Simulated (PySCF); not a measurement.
Two species compared at the same levels of theory.

First species: C₄H₇N.
InChI=1S/C4H7N/c1-2-4-3-5-4/h2-3H2,1H3

Second species: C2H5BrOSi.
Numbering: `[CH3:1][C:2](=[O:3])[SiH2:4][Br:5]` (hydrogens: H6, H7, H8 on C1; H9, H10 on Si4)

Cartesian coordinates in Å at the PBE0-D3(BJ)/def2-SVP level; atoms count from 1:
```xyz
10
C2H5BrOSi angstrom
C     -1.4843   -0.2153    0.1300
C     -0.1959   -0.3913   -0.6121
O     -0.0996   -0.9762   -1.6675
Si     1.4891    0.3054    0.0313
Br     1.2439    1.4208    1.9521
H     -2.3001   -0.7307   -0.3947
H     -1.7102    0.8597    0.2250
H     -1.3810   -0.5964    1.1594
H      2.0331    1.2339   -0.9961
H      2.4148   -0.8395    0.2475
```

Levels: CAM-B3LYP/def2-SVPD for dipole moment, HOMO energy, LUMO energy, HOMO–LUMO gap, static isotropic polarisability and electronic spatial extent ⟨r²⟩ about the centre of nuclear charge; TDDFT CAM-B3LYP/def2-SVPD for lowest singlet excitation; TDA CAM-B3LYP/def2-SVPD for lowest triplet excitation (Tamm–Dancoff); ΔSCF CAM-B3LYP/def2-SVPD for vertical ionisation energy; PBE0-D3(BJ)/def2-SVP for rotational constant A and rotational constant C. Geometries: PBE0-D3(BJ)/def2-SVP. Each structure is a single optimised conformer of the isolated species, non-relativistic unless stated; the electronic structure was computed with PySCF and density fitting.

The conformers computed, where there is a choice (atom-mapped SMILES and torsion angles):
- `[CH3:1][CH2:2][C:3]1=[N:4][CH2:5]1`: C1–C2–C3–N4 -126°
- `[CH3:1][C:2](=[O:3])[SiH2:4][Br:5]`: C1–C2–Si4–Br5 -1°

Problem. Which of the two has the higher HOMO–LUMO gap, and by how much?

Solution. The first: 9.96 eV against 8.24 eV, a difference of 1.72 eV.

Problem. Which of the two has the higher rotational constant A, and by how much?

Solution. The first: 13.180 GHz against 5.603 GHz, a difference of 7.577 GHz.

Problem. Which of the two has the higher ⟨r²⟩, and by how much?

Solution. The second: 1064 bohr² against 466 bohr², a difference of 598 bohr².

Problem. Which of the two has the higher HOMO energy, and by how much?

Solution. The second: -8.68 eV against -9.05 eV, a difference of 0.37 eV.

Problem. Which of the two has the higher S1 energy, and by how much?

Solution. The first: 5.50 eV against 3.60 eV, a difference of 1.90 eV.

Problem. Which has the higher LUMO energy?

Solution. The first: 0.91 eV against -0.44 eV, a difference of 1.35 eV.

Problem. Which has the higher dipole moment?

Solution. The first: 2.90 D against 1.38 D, a difference of 1.52 D.

Problem. Which of the two has the higher static isotropic polarisability, and by how much?

Solution. The second: 75.8 au against 53.3 au, a difference of 22.5 au.

On the first: The 10 singlets span 5.50 to 8.95 eV, and their oscillator strengths add up to 0.34. The principal polarisabilities are 44.9, 52.0 and 62.9 au; their mean is the isotropic value.

On the second: The vertical singlet–triplet gap S1 − T1 is 0.64 eV (TDDFT singlet less Tamm–Dancoff triplet; S1: HOMO→LUMO, weight 0.94; T1: HOMO→LUMO, weight 0.93). The dipole matches unit charges of opposite sign 0.29 Å apart (1 e·Å = 4.8032 D). The calculation is non-relativistic and has no spin–orbit coupling, an omission that weighs most on bromine.

Wall time of the runs with 10 to 12 atoms in the input: PBE0-D3(BJ)/def2-SVP geometry optimisation (2 runs), 39 s to 2.3 min each; TDDFT CAM-B3LYP/def2-SVPD (2 runs), 65 s to 3.7 min each. They ran on one thread of Intel Xeon at 2.5 GHz (where recorded). The times give a sense of scale, and aren't a controlled comparison. Some hosts were shared with other jobs, which can slow a run.
